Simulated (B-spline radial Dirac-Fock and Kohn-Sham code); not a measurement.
**X-ray lines that fill the M3 vacancy in Hs⁶⁺**

System: hassium as Hs⁶⁺, [Rn] 5f14 6d2 (predicted ground configuration).

Method: one-electron (LDA, Dirac) transition rates at Dirac-Fock energies. Computed with a radial B-spline solver.

```
 line  multipole  energy (eV)  rate (s⁻¹)  share (%)
M3-M4         E1        746.0    3.41e+11     0.0612
M3-M5         E1       1118.6    1.13e+13       2.04
M3-N1         E1       4067.2    9.33e+13       16.7
M3-N2         E2       4301.7    3.71e+11     0.0666
M3-N3         E2       4896.6    3.32e+11     0.0595
M3-N4         E1       5258.7    3.97e+13       7.12
M3-N5         E1       5358.6    2.83e+14       50.7
M3-N6         E2       5835.7    1.01e+12      0.182
M3-N7         E2       5863.8    6.05e+12       1.09
M3-O1         E1       6037.9    2.57e+13       4.61
M3-O2         E2       6140.9    9.15e+10     0.0164
M3-O3         E2       6303.1    1.06e+11     0.0190
M3-O4         E1       6454.4    1.04e+13       1.86
M3-O5         E1       6478.2    7.65e+13       13.7
M3-P1         E1       6592.6    5.92e+12       1.06
M3-O6         E2       6655.9    1.17e+11     0.0210
M3-O7         E2       6660.3    7.20e+11      0.129
M3-P4         E1       6706.0    3.11e+11     0.0558
M3-P5         E1       6708.6    2.31e+12      0.415
```

The listed lines hold 100.0 % of the radiative rate. The radiative width is 0.367 eV in the length form and 0.366 eV in the velocity form; the two differ because the transition energies are not eigenvalue differences of the potential that gave the orbitals.
